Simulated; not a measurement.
C₁₈H₂₄, a nanocrystal cut from hexagonal diamond, relaxed as a singlet with RKS r2SCAN-D4/def2-SVP, starting from the GFN2-xTB geometry. Force threshold 0.03 eV/Å.

Start:

```tsv
atom	x (Å)	y (Å)	z (Å)
C1	0.201	-1.084	-2.780
C2	-1.017	-0.147	-2.809
C3	0.809	-1.087	-1.378
C4	1.246	0.329	-0.997
C5	-1.219	0.468	-1.425
C6	0.023	1.267	-1.025
C7	1.859	0.338	0.404
C8	2.296	1.756	0.772
C9	-0.169	1.893	0.357
C10	1.077	2.690	0.746
C11	-0.226	-1.572	-0.362
C12	-1.449	-0.636	-0.391
C13	0.374	-1.582	1.045
C14	0.812	-0.161	1.402
C15	-1.657	-0.031	0.998
C16	-0.412	0.775	1.373
C17	-0.665	-2.075	2.051
C18	-1.886	-1.143	2.023
H19	0.955	-0.758	-3.499
H20	-0.089	-2.101	-3.050
H21	-0.871	0.652	-3.539
H22	-1.917	-0.693	-3.097
H23	1.678	-1.754	-1.360
H24	2.000	0.670	-1.715
H25	-2.089	1.134	-1.446
H26	0.178	2.067	-1.758
H27	2.729	-0.328	0.426
H28	3.055	2.094	0.064
H29	2.753	1.747	1.763
H30	-1.036	2.563	0.335
H31	1.226	3.499	0.028
H32	0.920	3.147	1.725
H33	-0.527	-2.592	-0.626
H34	-2.348	-1.197	-0.670
H35	1.244	-2.248	1.064
H36	1.255	-0.170	2.404
H37	-2.530	0.631	0.981
H38	-0.567	1.225	2.360
H39	-0.953	-3.098	1.802
H40	-0.219	-2.096	3.047
H41	-2.787	-1.698	1.756
H42	-2.055	-0.699	3.005
```

```json
{"step": "1", "energy (eV)": "-19035.0083", "largest force component (eV/Å)": "0.485", "SCF passes": "20"}
{"step": "2", "energy (eV)": "-19035.1084", "largest force component (eV/Å)": "0.255", "SCF passes": "21"}
{"step": "3", "energy (eV)": "-19035.1216", "largest force component (eV/Å)": "0.012", "SCF passes": "21"}
```

Force components are those of the run's own axes.

End:

```xyz
42

C     0.205   -1.091   -2.795
C    -1.025   -0.147   -2.823
C     0.818   -1.097   -1.392
C     1.259    0.323   -1.000
C    -1.231    0.473   -1.438
C     0.012    1.278   -1.028
C     1.878    0.341    0.407
C     2.309    1.763    0.776
C    -0.172    1.910    0.361
C     1.078    2.706    0.749
C    -0.216   -1.585   -0.364
C    -1.463   -0.630   -0.392
C     0.378   -1.598    1.054
C     0.827   -0.171    1.406
C    -1.671   -0.029    1.007
C    -0.420    0.784    1.378
C    -0.667   -2.086    2.060
C    -1.899   -1.144    2.032
H     0.966   -0.769   -3.526
H    -0.080   -2.120   -3.074
H    -0.890    0.655   -3.568
H    -1.936   -0.696   -3.119
H     1.696   -1.768   -1.368
H     2.017    0.673   -1.726
H    -2.108    1.146   -1.454
H     0.174    2.084   -1.767
H     2.753   -0.335    0.426
H     3.084    2.106    0.070
H     2.779    1.756    1.775
H    -1.052    2.579    0.340
H     1.227    3.529    0.030
H     0.920    3.177    1.734
H    -0.524   -2.613   -0.630
H    -2.367   -1.201   -0.672
H     1.258   -2.268    1.071
H     1.272   -0.177    2.418
H    -2.547    0.645    0.984
H    -0.571    1.234    2.376
H    -0.957   -3.122    1.815
H    -0.219   -2.119    3.068
H    -2.815   -1.700    1.771
H    -2.078   -0.698    3.025
```

By distances, no bond broke or formed. The bond that changes most is C11–C12, from 1.54 to 1.57 Å (atoms count from 1).

No frequencies were taken in this run, so the end may be a saddle point.

Hardware: 2 threads of AMD EPYC 7R13 on a shared host and a share (18 GiB) of an NVIDIA H100 80GB HBM3. Wall time 29 s, peak host memory 1.1 GiB.
